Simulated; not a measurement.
Reaction (isomerisation): `C[SiH2]OCO` → `C[SiH2]C(O)O`

Program: an electronic-structure code. Geometries: PBE0-D4/def2-TZVP. ΔE: electronic, gas phase. CCSD(T)/CBS is the MP2 limit (def2-TZVPP, def2-QZVPP) plus CCSD(T) − MP2 in def2-TZVPP, frozen cores. Functionals use def2-TZVPP. One conformer a species, not always the lowest.

| level | ΔE (eV) |
| --- | --- |
| ωB97X-V | 1.20 |
| MP2/def2-TZVPP | 1.26 |
| CCSD/def2-TZVPP | 1.26 |
| SCS-MP2/def2-QZVPP | 1.29 |

Question: What does CCSD(T)/CBS give? (Best estimate.)

Answer: The calculation gave: +1.21 eV. The listed levels differ from it by -0.01, 0.05, 0.05, 0.08 eV.

Largest T1 diagnostic among the species: 0.011.

In def2-TZVPP, CCSD(T) changes the Hartree–Fock value by −0.22 eV (the triples alone add −0.03 eV) and MP2 changes it by −0.18 eV. From PBE to PBE0 (25 % exact exchange), in def2-TZVPP and without D4, ΔE moves by +0.08 eV.

CCSD(T)/CBS has its own doubt, a few kJ/mol and more with outer-core shells, so smaller differences from it don't rank the levels.

Wall times of runs on species here (13 atoms): PBE0-D4/def2-TZVPP single point (2 runs), 2.5 to 2.6 s each; CCSD(T)/def2-TZVPP single point (2 runs), 2 to 3.5 min each. They ran on 4 threads of Arm Neoverse V2 or Intel Xeon Platinum 8488C. The hosts were shared, and the program was a development build.
